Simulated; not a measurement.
The numbers below are computed, except where a source is named.
Pa3+, configuration [Rn] 5f(up 1.75, down 0.25) (fractional occupations, a model configuration).

Code: a radial shooting solver on a logarithmic mesh with Libxc functionals. Model: non-relativistic Kohn-Sham, PBE, spin-polarised, spherical densities, point nucleus; relativity is left out, which matters for an element this heavy.

Energy parts (eV):
| part | energy |
|---|---|
| total | -680554.04 |
| kinetic | 680416.37 |
| electron-nucleus | -1612545.00 |
| Hartree | 263190.05 |
| exchange-correlation | -11615.47 |

Orbitals (lengths in bohr, moments of r in powers of bohr; <r^-3> diverges for s and p1/2; r(90%) holds 90 % of the orbital's charge):
1s up: occ. 1; eigenvalue (eV) -98214.62; r(90%) 0.0295; <r^4> 3.426e-07
1s down: occ. 1; eigenvalue (eV) -98214.62; r(90%) 0.0295; <r^4> 3.426e-07
2s up: occ. 1; eigenvalue (eV) -17006.17; r(90%) 0.107; <r^4> 0.00005373
2s down: occ. 1; eigenvalue (eV) -17006.17; r(90%) 0.107; <r^4> 0.00005373
2p up: occ. 3; eigenvalue (eV) -16446.70; r(90%) 0.0946; <r^4> 0.00003333; <r^-3> 27190
2p down: occ. 3; eigenvalue (eV) -16446.69; r(90%) 0.0946; <r^4> 0.00003333; <r^-3> 27190
3s up: occ. 1; eigenvalue (eV) -4281.359; r(90%) 0.252; <r^4> 0.001736
3s down: occ. 1; eigenvalue (eV) -4281.175; r(90%) 0.252; <r^4> 0.001736
3p up: occ. 3; eigenvalue (eV) -4008.572; r(90%) 0.244; <r^4> 0.001508; <r^-3> 6135
3p down: occ. 3; eigenvalue (eV) -4008.404; r(90%) 0.244; <r^4> 0.001508; <r^-3> 6136
3d up: occ. 5; eigenvalue (eV) -3499.060; r(90%) 0.220; <r^4> 0.0009658; <r^-3> 1115
3d down: occ. 5; eigenvalue (eV) -3498.939; r(90%) 0.220; <r^4> 0.0009657; <r^-3> 1115
4s up: occ. 1; eigenvalue (eV) -1086.205; r(90%) 0.528; <r^4> 0.03399
4s down: occ. 1; eigenvalue (eV) -1086.138; r(90%) 0.528; <r^4> 0.03398
4p up: occ. 3; eigenvalue (eV) -960.9735; r(90%) 0.533; <r^4> 0.03509; <r^-3> 1571
4p down: occ. 3; eigenvalue (eV) -960.9013; r(90%) 0.533; <r^4> 0.03509; <r^-3> 1571
4d up: occ. 5; eigenvalue (eV) -727.7605; r(90%) 0.542; <r^4> 0.03688; <r^-3> 261.1
4d down: occ. 5; eigenvalue (eV) -727.6721; r(90%) 0.542; <r^4> 0.03687; <r^-3> 261.1
4f up: occ. 7; eigenvalue (eV) -405.4442; r(90%) 0.550; <r^4> 0.03897; <r^-3> 66.39
4f down: occ. 7; eigenvalue (eV) -405.3003; r(90%) 0.550; <r^4> 0.03893; <r^-3> 66.39
5s up: occ. 1; eigenvalue (eV) -252.6704; r(90%) 1.09; <r^4> 0.6160
5s down: occ. 1; eigenvalue (eV) -251.9651; r(90%) 1.09; <r^4> 0.6138
5p up: occ. 3; eigenvalue (eV) -204.8451; r(90%) 1.14; <r^4> 0.7541; <r^-3> 365.9
5p down: occ. 3; eigenvalue (eV) -204.0830; r(90%) 1.14; <r^4> 0.7512; <r^-3> 367.1
5d up: occ. 5; eigenvalue (eV) -121.7466; r(90%) 1.31; <r^4> 1.278; <r^-3> 50.05
5d down: occ. 5; eigenvalue (eV) -120.8686; r(90%) 1.31; <r^4> 1.274; <r^-3> 50.26
5f up: occ. 1.75; eigenvalue (eV) -30.4106; r(90%) 2.10; <r^4> 8.594; <r^-3> 6.145
5f down: occ. 0.25; eigenvalue (eV) -29.5009; r(90%) 2.12; <r^4> 8.998; <r^-3> 6.106
6s up: occ. 1; eigenvalue (eV) -56.5707; r(90%) 2.40; <r^4> 14.59
6s down: occ. 1; eigenvalue (eV) -55.8541; r(90%) 2.41; <r^4> 14.87
6p up: occ. 3; eigenvalue (eV) -42.9858; r(90%) 2.69; <r^4> 22.86; <r^-3> 62.20
6p down: occ. 3; eigenvalue (eV) -42.3994; r(90%) 2.71; <r^4> 23.40; <r^-3> 60.97

The highest occupied level is 5f down at -29.501 eV. Virial ratio -V/T = 2.00020. The density falls to 0.001 e/bohr^3 at r = 3.69 bohr. Spin moment in Bohr magnetons: 1.5. The electron density at the nucleus is 5.437e+05 e/bohr^3. Summed over all electrons, <r^2> = 55.01 bohr^2, which gives a Langevin (diamagnetic) susceptibility term of -43.6 x 10^-6 cm^3/mol.

Cost: the run behind this needed 0.38 s on one thread (processor not recorded).
